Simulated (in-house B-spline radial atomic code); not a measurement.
## LC-wPBE excitations of neutral radon

Method: LC-wPBE. Computed with an all-electron radial atomic-structure program (B-spline basis): linear response of the closed shell [Xe] 4f14 5d10 6s2 6p6 with the functional's adiabatic kernel; scalar-relativistic (spin-free one-electron X2C), finite nucleus, no spin-orbit coupling, no double excitations, S, P, D and F terms only; shells from n = 4 respond. Only terms of natural parity with L up to 3 were computed.

Spin-orbit coupling is strong here, so these LS terms don't match observed levels.

Command:
```bash
python run_td.py task.json out
```
Settings (radii: box in bohr, nucleus in fm):
```
Z                        86
electrons                86
configuration            [Xe] 4f14 5d10 6s2 6p6
hamiltonian              x2c
method                   lc_wpbe
box_radius               75
rms_radius               5.6915
intervals                76
```

Time taken, with all properties: 15 s on 1 thread of Arm Neoverse N1, with other jobs on the host.

The lowest states, in the order of their Tamm-Dancoff energies; the method's threshold (minus the highest occupied level) is 11.580 eV. Labels give the largest channel, * marks a mixed state, and oscillator strengths are full-response dipole values. Semilocal kernels can invert the small singlet-triplet splittings of Rydberg terms. Energies in eV:

```csv
state,full response,Tamm-Dancoff,oscillator strength
6p → 7s 3P,7.714,7.743,-
6p → 7s 1P,?,?,?
6p → 7p 3S,9.095,9.103,-
6p → 7p 3D,9.307,9.312,-
6p → 7p 1D,9.361,9.364,-
6p → 6d 3P,9.410,9.437,-
6p → 6d 3F,?,?,-
6p → 7p 1S,9.540,9.569,-
6p → 6d 1F,9.737,9.744,-
6p → 6d 1P*,9.965,9.985,0.287
```

**Question.** Where does 6p → 7s 1P lie?

**Answer.** At 8.037 eV in full response, 8.043 eV in Tamm-Dancoff, oscillator strength 0.505.

**Question.** Where does 6p → 6d 3F lie?

**Answer.** At 9.485 eV in full response, 9.530 eV in Tamm-Dancoff.

**Question.** How large is the singlet-triplet splitting of 6p → 7s (P terms) in Tamm-Dancoff?

**Answer.** 0.3 eV, from the unrounded values.

**Question.** What polarisabilities and dispersion coefficient does the method give?

**Answer.** Dipole 33.28 bohr³, quadrupole 266.1 bohr⁵, C6 407.9 hartree·bohr⁶ for two such species. Recommended dipole value: 35 ± 2 bohr³ (Schwerdtfeger and Nagle, table of static dipole polarizabilities (2023 update)), which includes relativity and correlation.
